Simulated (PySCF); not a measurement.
This PySCF input asks for the NMR shieldings of `S[Si@H](SC=C)N(C)C`, C4H11NS2Si; the geometry comes from GFN2-xTB.

```python
import basis_set_exchange as bse
import numpy as np
from pyscf import gto, dft
from pyscf.prop import nmr

atoms = """
C     3.422498    0.373159   -0.392623
C     2.942836   -0.840227   -0.596733
S     1.312299   -1.430505   -0.327404
Si    0.128884    0.288615    0.218568
S     0.242828    1.882970   -1.227000
N    -1.475934   -0.290586    0.237277
C    -1.827050   -1.591822    0.757416
C    -2.588471    0.629967    0.254670
H     2.826360    1.188955   -0.024330
H     4.456000    0.588775   -0.603040
H     3.562759   -1.644209   -0.964041
H     0.665706    0.857387    1.455788
H     0.730807    1.162353   -2.224141
H    -2.660324   -2.000658    0.182092
H    -0.978295   -2.264173    0.672554
H    -2.126989   -1.531740    1.808725
H    -2.295857    1.569797   -0.205070
H    -2.924517    0.829849    1.277037
H    -3.423343    0.206481   -0.307207
"""
names = dict.fromkeys(["C", "S", "Si", "N", "H"], "pcSseg-1")
basis = {el: gto.basis.parse(bse.get_basis(n, elements=[el], fmt="nwchem")) for el, n in names.items()}
mol = gto.M(atom=atoms, basis=basis, charge=0, verbose=0)
mf = dft.RKS(mol, xc="PBE0")
mf.grids.level = 2
mf.grids.alignment = dft.numint.BLKSIZE   # the property module wants whole blocks of grid points
mf.conv_tol = 1e-9
mf.kernel()

calc = nmr.RKS(mf)   # GIAO
C = mf.mo_coeff
Co = C[:, mf.mo_occ > 0]
resp = mf.gen_response(singlet=True, hermi=2)
def vind(x):   # induced exchange potential for any number of trial vectors
    d = np.einsum("pi,xij,qj->xpq", C, 2 * x.reshape(-1, C.shape[1], Co.shape[1]), Co, optimize=True)
    return np.einsum("xpq,pi,qj->xij", resp(d - d.transpose(0, 2, 1)), C, Co, optimize=True).ravel()
mo1, _ = nmr.rhf.solve_mo1(calc, with_cphf=vind)
sigma = calc.kernel(mo1)
for i, s in enumerate(sigma):   # ppm
    w = np.linalg.eigvalsh((s + s.T) / 2)
    print("%2d %-2s iso %8.1f  s11 %8.1f  s22 %8.1f  s33 %8.1f" % (i, mol.atom_pure_symbol(i), w.mean(), *w))
```

Task: Give the expected output.

Result: 
```
 0 C  iso     63.9  s11    -43.6  s22     72.9  s33    162.6
 1 C  iso     51.8  s11    -58.1  s22     63.1  s33    150.2
 2 S  iso    549.9  s11    414.3  s22    518.8  s33    716.5
 3 Si iso    354.2  s11    293.0  s22    362.6  s33    407.1
 4 S  iso    698.9  s11    589.1  s22    624.8  s33    882.9
 5 N  iso    239.2  s11    212.2  s22    240.0  s33    265.5
 6 C  iso    147.1  s11    125.3  s22    131.9  s33    184.2
 7 C  iso    148.7  s11    125.1  s22    135.7  s33    185.3
 8 H  iso     25.9  s11     21.6  s22     25.7  s33     30.5
 9 H  iso     26.2  s11     23.6  s22     25.1  s33     29.9
10 H  iso     25.6  s11     21.7  s22     25.6  s33     29.4
11 H  iso     25.6  s11     22.3  s22     23.6  s33     30.9
12 H  iso     30.8  s11     23.5  s22     28.0  s33     40.9
13 H  iso     29.3  s11     25.0  s22     26.3  s33     36.5
14 H  iso     28.6  s11     21.5  s22     31.0  s33     33.3
15 H  iso     29.3  s11     24.9  s22     26.3  s33     36.7
16 H  iso     28.1  s11     21.5  s22     30.2  s33     32.7
17 H  iso     29.5  s11     24.8  s22     26.7  s33     37.0
18 H  iso     29.3  s11     24.9  s22     26.4  s33     36.7
```

These numbers come from an equivalent density-fitted implementation of the same equations, which agrees with the script to about 0.01 ppm for H and up to a few tenths of a ppm for heavy atoms, so last digits may differ.

Task: Turn these shieldings into chemical shifts. Shifts are taken against calculated references (same method and geometry level): ¹³C (σ = 186.93 ppm), ²⁹Si (σ = 349.16 ppm), ¹H (σ = 31.72 ppm) against TMS; ³³S (σ = 503.73 ppm) against CS2; NH3 for ¹⁵N (σ = 267.73 ppm).

Result: Averaging equivalent atoms: C 1: 135.2; C 0: 123.0; C 6/7: 39.0; S 2: -46; S 4: -195; Si 3: -5.1; N 5: 28.5; H 10: 6.16; H 11: 6.12; H 8: 5.78; H 9: 5.56; H 13/14/15/16/17/18: 2.70; H 12: 0.92 ppm. Experimental scales use liquid or dissolved standards, which lie at an offset from isolated NH3 (liquid NH3: subtract about 20 ppm).

Size and cost of the density-fitted run: 212 basis functions, 79 s wall time on 1 thread of an Arm Neoverse N1, shared host; peak memory 0.93 GiB.
